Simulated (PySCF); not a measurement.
¹⁷O chemical shifts

PySCF 2.14.0 with density-fitted response routines calculation with shieldings: GIAO PBE0/pcSseg-1 and structure optimised with GFN2-xTB; no solvent, equivalent nuclei averaged, one conformer, non-relativistic.

Shieldings were converted by a linear fit to measured shifts: ¹⁷O: δ = 266.70 − 0.911σ (rms 10.7 ppm, 155 shifts, 12.2 ppm with the 3 outliers that the fit left out vs liquid water, solution or neat liquid). Occasional misses reach two or three times the rms, and more in compound classes unlike the fitted ones.

Give the ¹⁷O shifts of `COCC(C)=O`, `C[P@](=O)(O)Cc1ccccc1`, `CO/C(=C\Cl)C(=O)Cl`, `CCOCC=O`, `O=C=PC[SiH3]`.

Answers


```json
{"compound": "[CH3:1][O:2][CH2:3][C:4]([CH3:5])=[O:6]", "environment": "O6: ketone oxygen", "δ (ppm)": "558.7"}
{"compound": "[CH3:1][O:2][CH2:3][C:4]([CH3:5])=[O:6]", "environment": "O2: ether oxygen", "δ (ppm)": "-24.0"}
{"compound": "[CH3:1][P@:2](=[O:3])([OH:4])[CH2:5][c:6]1[cH:7][cH:8][cH:9][cH:10][cH:11]1", "environment": "O3: P=O oxygen", "δ (ppm)": "101.7"}
{"compound": "[CH3:1][P@:2](=[O:3])([OH:4])[CH2:5][c:6]1[cH:7][cH:8][cH:9][cH:10][cH:11]1", "environment": "O4: oxygen bonded to P, H", "δ (ppm)": "61.0"}
{"compound": "[CH3:1][O:2]/[C:3](=[CH:4]\\[Cl:5])[C:6](=[O:7])[Cl:8]", "environment": "O7: carbonyl oxygen", "δ (ppm)": "497.9"}
{"compound": "[CH3:1][O:2]/[C:3](=[CH:4]\\[Cl:5])[C:6](=[O:7])[Cl:8]", "environment": "O2: ether oxygen", "δ (ppm)": "65.7"}
{"compound": "[CH3:1][CH2:2][O:3][CH2:4][CH:5]=[O:6]", "environment": "O6: aldehyde oxygen", "δ (ppm)": "616.5"}
{"compound": "[CH3:1][CH2:2][O:3][CH2:4][CH:5]=[O:6]", "environment": "O3: ether oxygen", "δ (ppm)": "-1.2"}
{"compound": "O=C=PC[SiH3]", "environment": "carbonyl oxygen", "δ (ppm)": "383.3"}
```

Run times: 5 timed runs behind this (PBE0/pcSseg-1 NMR shielding; inputs of 10 to 22 atoms) needed 12 s to 2.8 min of wall time each (median 29 s), on one thread of various Arm Neoverse and Intel Xeon processors (where recorded). Some hosts were shared, so the times are rough.
